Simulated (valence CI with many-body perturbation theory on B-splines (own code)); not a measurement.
# Questions on Md XXXIX

Computed by relativistic CI+MBPT: three valence electrons over a frozen Dirac-Fock core [Kr] 4d10 4f14, radial functions for each j: 11 s, 11 p, 9 d, 7 f, 5 g, 2 h, 1 i, with the one-electron correlation potential Σ1, the two-electron term Σ2, the three-electron term Σ3, Breit, model QED; selected CI, second order for the rest (own B-spline code, finite nucleus).

The last digits are not significant, and no measured levels were compared; by estimate large intervals hold to a few tenths of a per cent, small ones and those within an open d or f shell to about a per cent. The list stops below the first excitations out of the core.

Levels are named by their leading jj configuration (3d3/2^4 stands for four electrons in 3d with j = 3/2), which in mixed levels can hold well under half, so a name can repeat and another be missing.

Rates and lifetimes use the calculated energies. Strong lines usually hold to 10 to 20 %, long lifetimes can be off by a factor of two.

Q: What is the ground level?

A: (5s^2 5p1/2) J=1/2, composition 100 % 5s²5p ²P°, g = 0.660.

Q: What is the ionisation energy?

A: 1498.6 eV; NIST lists 1480 ± 70 eV (theoretical).

Q: Name the longest-lived excited levels whose lifetime is computed, and their main decay.

A: (5s^2 5p3/2) J=3/2 at 135.25 eV lives 32.7 ns, mostly by E1 to (5s 5p1/2^2) J=1/2.

Q: Among levels below 267.70 eV, which E1 lines absorb most strongly from the ground level?

A: to (5s 5p1/2 5p3/2) J=3/2 at 5.470 nm, f = 0.812; to (5s 5p1/2 5p3/2) J=1/2 at 5.453 nm, f = 0.630; to (5s 5p1/2^2) J=1/2 at 14.24 nm, f = 0.129.

Q: Where does the other parity begin?

A: At (5s 5p1/2^2) J=1/2, 87.09 eV.

Time and hardware: the calculation behind this took 73 s of wall time on one thread of Arm Neoverse V2. The host was shared, so the time is rough.
